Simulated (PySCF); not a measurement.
One of the candidates below gave these computed data.

All candidates are C4H5F3OS.

| technique | computed result |
| --- | --- |
| Rotational structure | rotational constants A, B, C: 2.145, 0.854, 0.765 GHz [GFN2-xTB] |
| 13C NMR | chemical shifts (computed TMS as zero) by class: 230.1 (1 C), 114.7 (1 C), 110.7 (1 C), 36.2 (1 C) ppm [GIAO PBE0/pcSseg-1] |
| Dipole | 2.62 D [PBE0/pcSseg-1] |
| NMR, other nuclei | isotropic shieldings of nuclei other than C and H, by class: 36 (1 O), 326 (1 F), 339 (1 F), 368 (1 F), 28 (1 S) ppm [GIAO PBE0/pcSseg-1] |
| 1H NMR | chemical shifts (computed TMS as zero) by class: 7.12 (1 H), 6.58 (1 H), 2.94 (3 H) ppm [GIAO PBE0/pcSseg-1] |

The electronic properties come from PySCF, for the isolated species, density fitting. Levels stand in brackets. The structure is a single GFN2-xTB conformer in the gas phase; no vibrational or solvent corrections. Each NMR value is the plain mean over a class of atoms that symmetry, rotation or inversion makes alike.

Question: Which candidate is it?
A. `CS/C=C\OC(F)(F)F`
B. `CCC(=S)OC(F)(F)F`
C. `CC(=S)OCC(F)(F)F`
D. `CC(=S)O[C@H](F)C(F)F`
E. `CSCC(=O)C(F)(F)F`

Answer: D. It is `CC(=S)O[C@H](F)C(F)F`. Numbering: `[CH3:1][C:2](=[S:3])[O:4][C@H:5]([F:6])[CH:7]([F:8])[F:9]`. Its formula, C4H5F3OS, gives 1 degree of unsaturation: 0 rings and 1 π bond in the structure found. 4 carbons fall into 4 classes; from least to most shielded: thiocarbonyl carbon [C2] (230.1 ppm), CHF2 carbon [C7] (114.7 ppm), sp3 C–F carbon [C5] (110.7 ppm), methyl carbon [C1] (36.2 ppm). Hydrogen classes from least to most shielded: 1 H on an sp3 C–F carbon, C5 (7.12 ppm), 1 H on a CHF2 carbon, C7 (6.58 ppm), 3 H on a methyl carbon, C1 (2.94 ppm). The other shieldings belong to: 36 ppm, oxygen bonded to 2 C [O4]; 326 ppm, fluorine of a CF2 group [F8]; 339 ppm, fluorine of a CF2 group [F9]; 368 ppm, alkyl fluorine [F6]; 28 ppm, thiocarbonyl sulfur [S3]. The optimised geometry has point group C1 and is an asymmetric top.

The others, at the same levels:
- `CC(=S)OCC(F)(F)F` fails: its computed 13C shifts are 229.6 (1 C), 132.5 (1 C), 73.2 (1 C), 35.1 (1 C) ppm, 1H shifts are 4.66 (2 H), 2.90 (3 H) ppm and rotational constant A is 2.737 GHz (against 2.145 GHz).
- `CCC(=S)OC(F)(F)F` fails: its computed 13C shifts are 228.9 (1 C), 129.8 (1 C), 47.1 (1 C), 16.7 (1 C) ppm, 1H shifts are 3.09 (2 H), 1.42 (3 H) ppm and rotational constant A is 2.021 GHz (against 2.145 GHz).
- `CSCC(=O)C(F)(F)F` fails: its computed 13C shifts are 175.9 (1 C), 126.0 (1 C), 41.1 (1 C), 19.0 (1 C) ppm, 1H shifts are 3.03 (2 H), 1.95 (3 H) ppm and rotational constant A is 2.415 GHz (against 2.145 GHz).
- `CS/C=C\OC(F)(F)F` fails: its computed 13C shifts are 137.3 (1 C), 130.2 (1 C), 123.9 (1 C), 21.8 (1 C) ppm, 1H shifts are 6.69 (1 H), 5.39 (1 H), 2.26 (3 H) ppm and rotational constant A is 3.884 GHz (against 2.145 GHz).

Each candidate is one conformer, not necessarily the lowest. The conformers computed, where there is a choice (atom-mapped SMILES and torsion angles):
- `[CH3:1][C:2](=[S:3])[O:4][C@H:5]([F:6])[CH:7]([F:8])[F:9]`: C1–C2–O4–C5 177°, C2–O4–C5–F6 -154°, O4–C5–C7–F8 -179°
- `[CH3:1][C:2](=[S:3])[O:4][CH2:5][C:6]([F:7])([F:8])[F:9]`: C1–C2–O4–C5 179°, C2–O4–C5–C6 174°, O4–C5–C6–F7 -59°
- `[CH3:1][CH2:2][C:3](=[S:4])[O:5][C:6]([F:7])([F:8])[F:9]`: C1–C2–C3–S4 112°, C2–C3–O5–C6 177°, C3–O5–C6–F7 -178°
- `[CH3:1][S:2][CH2:3][C:4](=[O:5])[C:6]([F:7])([F:8])[F:9]`: C1–S2–C3–C4 76°, S2–C3–C4–O5 -90°, C3–C4–C6–F7 -115°
- `[CH3:1][S:2]/[CH:3]=[CH:4]\[O:5][C:6]([F:7])([F:8])[F:9]`: C1–S2–C3–C4 180°, C3–C4–O5–C6 172°, C4–O5–C6–F7 -179°

Run times: 6 timed runs behind this (inputs of 14 atoms) took 24 to 38 s of wall time each (median 27 s), on one thread of various Arm Neoverse and Intel Xeon processors (where recorded). Some hosts were shared with other jobs.
